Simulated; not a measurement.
Fractional charge and spin in the 6p shell of plutonium: the spin-up occupation runs from 2 to 3 and the spin-down occupation from 2 to 3; the fullest corner is Pu, [Hg] 5f(up 3, down 3) 7s2 6p(up 3, down 3). Calculated with a radial shooting solver on a logarithmic mesh with Libxc functionals: scalar-relativistic Kohn-Sham, r2SCAN, spin-polarised, spherical densities, finite nucleus; meta-GGA in the generalised Kohn-Sham scheme; Fermi nuclear charge, rms radius of each element as measured or else 0.836 A^(1/3) + 0.57 fm. Energy (eV) minus the two flat planes that join the four corners (they meet along the diagonal where the two added fractions sum to one electron); zero is where a piecewise linear energy would lie.

down \ up       2    2.25     2.5    2.75       3
2           0.000  -0.929  -1.232  -0.919   0.000
2.25       -0.929  -1.154  -0.767   0.221  -0.821
2.5        -1.232  -0.767   0.294  -0.679  -1.082
2.75       -0.919   0.221  -0.679  -1.014  -0.801
3           0.000  -0.821  -1.082  -0.801   0.000

Corners above the fullest one (they belong to Pu+ and the next ion): (up 3, down 2) 27.391 eV, (up 2, down 3) 27.391 eV, (up 2, down 2) 65.259 eV. With half an added electron in each spin the energy lies 0.294 eV from the planes, and with half an added electron in spin up alone -1.232 eV. The planes are only a guide here: the flat-plane condition holds for ground states with one frontier orbital, while this shell lies below other occupied shells, so the corners above the fullest one are inner-hole states and not the ground states of those ions.

Timing: 15 timed runs behind this needed 0.33 to 0.36 s of wall time each (median 0.34 s), on one thread (processor not recorded).
